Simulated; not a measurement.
Valence configurations of Po I. Calculated with a radial shooting solver on a logarithmic mesh with Libxc functionals: scalar-relativistic Kohn-Sham, r2SCAN, spin-polarised, spherical densities, finite nucleus; open shells are filled with parallel spins first (spin-orbit coupling, left out, can overturn this in heavy ions); meta-GGA in the generalised Kohn-Sham scheme; Fermi nuclear charge, rms radius 5.5628 fm. Energies are relative to [Hg] 6p4; eigenvalues in eV for spin up.

\begin{tabular}{lrrrrrr}
valence & E (eV) & moment (Bohr magnetons) & e(4f) & e(5d) & e(6p) & e(6s) \\ \hline
[Hg] 6p4 & 0.000 & 2 & -174.98 & -34.112 & -6.479 & -18.030 \\
[Xe] 4f13.5 5d10 6s2 6p4.5 & 87.308 & 2 & -185.84 & -37.444 & -6.887 & -19.017 \\
[Xe] 4f14 5d9 6s2 6p5 & 30.320 & 2 & -181.59 & -39.167 & -7.261 & -19.881 \\
[Xe] 4f14 5d10 6s1.5 6p4.5 & 5.801 & 2 & -175.91 & -35.020 & -6.845 & -18.708 \\
[Xe] 4f13.5 5d10 6s1.5 6p5 & 93.365 & 2 & -186.74 & -38.324 & -7.239 & -19.667 \\
[Xe] 4f13.5 5d9 6s2 6p5.5 & 120.09 & 2 & -192.49 & -42.501 & -7.640 & -20.812 \\
[Xe] 4f13 5d10 6s2 6p5 & 179.18 & 2 & -196.82 & -40.804 & -7.279 & -19.975 \\
[Xe] 4f12 5d10 6s2 6p6 & 376.95 & 2 & -219.20 & -47.620 & -8.032 & -21.827 \\
[Xe] 4f13 5d10 6s1 6p6 & 191.78 & 2 & -198.58 & -42.503 & -7.964 & -21.215 \\
[Xe] 4f14 5d10 6s1 6p5 & 11.545 & 2 & -176.83 & -35.918 & -7.216 & -19.374 \\
\end{tabular}

NIST lists [Hg] 6p4 as the ground configuration; this level of theory agrees among the configurations tried. The energies are those of spherical high-spin densities, not of single terms.

Run times: 10 timed runs behind this took 0.31 to 0.34 s of wall time each (median 0.34 s), on one thread (processor not recorded).
